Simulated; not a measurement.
Species: Es V. Configuration: [Xe] 4f14 5d10 5f9 6s1 6p6 7s1 (not the ground configuration). All-electron calculation, Dirac Kohn-Sham, LDA (Slater exchange, Perdew-Zunger correlation), spin-unpolarised, spherical densities, finite nucleus; open shells are shared between the two j in proportion to 2j + 1; Fermi nuclear charge, rms radius 5.85 fm (estimated from 0.836 A^(1/3) + 0.57 fm). Program: a radial shooting solver on a logarithmic mesh with Libxc functionals.

Unscreened Slater integrals over Kohn-Sham orbitals (cm^-1). Large and small components are both included.

F0(7s1/2,7s1/2): 73568
F0(7s1/2,5f7/2): 91907
G3(7s1/2,5f7/2): 6145.3
F0(7s1/2,5f5/2): 92141
G3(7s1/2,5f5/2): 5936.9
F0(7s1/2,6p3/2): 86787
G1(7s1/2,6p3/2): 12356
F0(5f7/2,5f7/2): 190170
F2(5f7/2,5f7/2): 95577
F4(5f7/2,5f7/2): 62807
F6(5f7/2,5f7/2): 46262
F0(5f7/2,5f5/2): 192310
F2(5f7/2,5f5/2): 96643
F4(5f7/2,5f5/2): 63524
G2(5f7/2,5f5/2): 96485
G4(5f7/2,5f5/2): 63438
G6(5f7/2,5f5/2): 46740
F0(5f7/2,6p3/2): 144830
F2(5f7/2,6p3/2): 62106
G2(5f7/2,6p3/2): 36437
G4(5f7/2,6p3/2): 27779
F0(5f5/2,5f5/2): 194530
F2(5f5/2,5f5/2): 97816
F4(5f5/2,5f5/2): 64332
F0(5f5/2,6p3/2): 145630
F2(5f5/2,6p3/2): 61432
G2(5f5/2,6p3/2): 34810
G4(5f5/2,6p3/2): 26731
F0(6p3/2,6p3/2): 126270
F2(6p3/2,6p3/2): 69531

The calculation behind this needed 0.25 s of wall time on one thread (processor not recorded).
